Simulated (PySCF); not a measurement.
# A ladder of Hamiltonians for No⁹⁰⁺ (nobelium, charge +90)

Occupied: 1s1/2, 2s1/2, 2p1/2, 2p3/2, 3s1/2. Hartree-Fock calculated with PySCF 2.14 in an uncontracted even-tempered set (16 s from 18 bohr⁻², ratio 2.7; 14 p from 22 bohr⁻², ratio 2.7), Gaussian nucleus throughout. NR is non-relativistic, sf-X2C the spin-free one-electron X2C Hamiltonian, X2C adds the bare one-electron spin-orbit term, X2C-SNSO screens it by Boettger's factors, DC is four-component Dirac-Coulomb, and the Gaunt and Breit terms are added at first order (total energies over the DC spinors, levels after relaxing the spinors in that mean field). QED terms are absent. Levels marked empty are virtual spinors of this ion; the basis has s and p functions only, so 3d, which can lie below the n = 4 levels, is absent.

```json
{"level (eV)": "1s1/2", "NR": "-134468.9", "sf-X2C": "-160056.5", "X2C": "-159935.0", "X2C-SNSO": "-159940.7"}
{"level (eV)": "2s1/2", "NR": "-31082.4", "sf-X2C": "-38732.5", "X2C": "-38701.6", "X2C-SNSO": "-38703.0"}
{"level (eV)": "2p1/2", "NR": "-30525.1", "sf-X2C": "-32820.3", "X2C": "-37995.4", "X2C-SNSO": "-37849.0"}
{"level (eV)": "2p3/2", "NR": "-30525.1", "sf-X2C": "-32820.3", "X2C": "-31182.1", "X2C-SNSO": "-31211.2"}
{"level (eV)": "3s1/2", "NR": "-13214.3", "sf-X2C": "-15646.0", "X2C": "-15640.3", "X2C-SNSO": "-15640.6"}
{"level (eV)": "3p1/2 (empty)", "NR": "-12883.5", "sf-X2C": "-13824.7", "X2C": "-15228.6", "X2C-SNSO": "-15190.1"}
{"level (eV)": "3p3/2 (empty)", "NR": "-12883.5", "sf-X2C": "-13824.7", "X2C": "-13363.5", "X2C-SNSO": "-13371.7"}
{"level (eV)": "4s1/2 (empty)", "NR": "-7199.6", "sf-X2C": "-8174.4", "X2C": "-8172.3", "X2C-SNSO": "-8172.4"}
```

**Question.** Where do the four-component calculations put these levels?

**Answer.** 1s1/2: DC -160239.4, DC+Gaunt -159519.2, DC+Breit -159564.2; 2s1/2: DC -38757.4, DC+Gaunt -38666.9, DC+Breit -38674.9; 2p1/2: DC -37907.7, DC+Gaunt -37754.5, DC+Breit -37766.5; 2p3/2: DC -31240.9, DC+Gaunt -31154.9, DC+Breit -31167.6; 3s1/2: DC -15653.9, DC+Gaunt -15629.2, DC+Breit -15632.3; 3p1/2 (empty): DC -15205.9, DC+Gaunt -15166.6, DC+Breit -15171.0; 3p3/2 (empty): DC -13378.4, DC+Gaunt -13355.8, DC+Breit -13360.4; 4s1/2 (empty): DC -8177.3, DC+Gaunt -8168.2, DC+Breit -8169.6 (eV).

```tsv
Hamiltonian	E (hartree)	E − E(DC) (hartree)	CPU seconds
NR	-20903.5872	3517.0650	0.49
sf-X2C	-24261.4626	159.1896	0.3
X2C	-24405.2816	15.3706	0.32
X2C-SNSO	-24398.6041	22.0481	0.33
DC	-24420.6522	0.0000	16
DC+Gaunt	-24376.1354	44.5168	25
DC+Breit	-24379.8127	40.8395	73
```

Weight of the small component: 1s1/2 0.163, 2s1/2 0.0401, 2p1/2 0.0401, 2p3/2 0.0327, 3s1/2 0.0158, 3p1/2 0.0156, 3p3/2 0.0136, 4s1/2 0.00776.

Koopmans' value for the highest occupied level at DC+Breit: 15632.3 eV, against an ionisation energy of 15600 ± 300 eV (theoretical estimate listed by NIST; NIST Atomic Spectra Database, ionization energies); the former lacks relaxation, correlation, QED and recoil.

The whole ladder took 120 s of wall time on 1 thread of AMD EPYC 7R43 64-Core Processor (shared host), launched as `OMP_NUM_THREADS=1 python relrun2.py TASK.json OUT` (a driver that calls PySCF for each Hamiltonian).
